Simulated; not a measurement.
Values are calculated unless marked as measured or tabulated.
All-electron atom: the hassium ion Hs2+ in [Rn] 5f14 6d4 7s1 7d1 (not the ground configuration). Level of theory: scalar-relativistic Kohn-Sham, LDA (Slater exchange, Perdew-Wang correlation), spin-polarised, spherical densities, finite nucleus; open shells are filled with parallel spins first (spin-orbit coupling, left out, can overturn this in heavy ions); Fermi nuclear charge, rms radius 5.97 fm (estimated from 0.836 A^(1/3) + 0.57 fm) (a radial shooting solver on a logarithmic mesh with Libxc functionals).

Normalised radial functions P(r) = r R(r), r in bohr:

```
   r/bohr * 5f up, o 6d down (the largest magnitude, 1.24, reaches the edge; | marks zero, & curves that meet)
0.0006427                             &
0.0007603                             &
0.0008994                             &
 0.001055                             &
 0.001249                             &
 0.001465                             &
 0.001733                             &
  0.00205                             &
 0.002406                             &
 0.002846                             &
 0.003367                             &
 0.003951                             &
 0.004674                             &
 0.005529                             &
 0.006488                             &
 0.007675                             &
 0.009007                             &
  0.01065                             &
   0.0126                             &
  0.01479                             &
   0.0175                             *o
   0.0207                             *o
  0.02429                             *o
  0.02873                             * o
  0.03399                             |*o
  0.03988                             |* o
  0.04718                             | * o
  0.05537                             | * o
  0.06549                             |   &
  0.07748                             |   o*
  0.09092                             |   o  *
   0.1076                             | o       *
   0.1272                             o           *
   0.1493                          o  |             *
   0.1766                        o    |              *
   0.2073                       o     |             *
   0.2452                        o    |          *
     0.29                           o |    *
   0.3403                          *  | o
   0.4026                 *           |     o
   0.4763         *                   |        o
   0.5589    *                        |        o
   0.6611  *                          |    o
   0.7821   *                        o|
   0.9178       *              o      |
    1.086            *   o            |
    1.274            o    *           |
    1.507          o          *       |
    1.783           o            *    |
    2.092              o            * |
    2.475                  o         *|
    2.928                     o       *
    3.436                        o    *
    4.064                          o  *
    4.808                            o*
    5.642                             &
    6.674                             &
    7.832                             &
    9.265                             &
    10.96                             &
    12.86                             &
    15.21                             &
```

5f up: eigenvalue -69.079 eV, 1 radial node at r = 0.321 bohr, <r> = 0.802 bohr, 90 % of the charge inside 1.23 bohr. 6d down (empty): eigenvalue -26.484 eV, 3 radial nodes at r = 0.124, 0.319, 0.765 bohr, <r> = 1.81 bohr, 90 % of the charge inside 2.70 bohr.

Time and hardware: the run behind this took 0.5 s of wall time on one thread (processor not recorded).
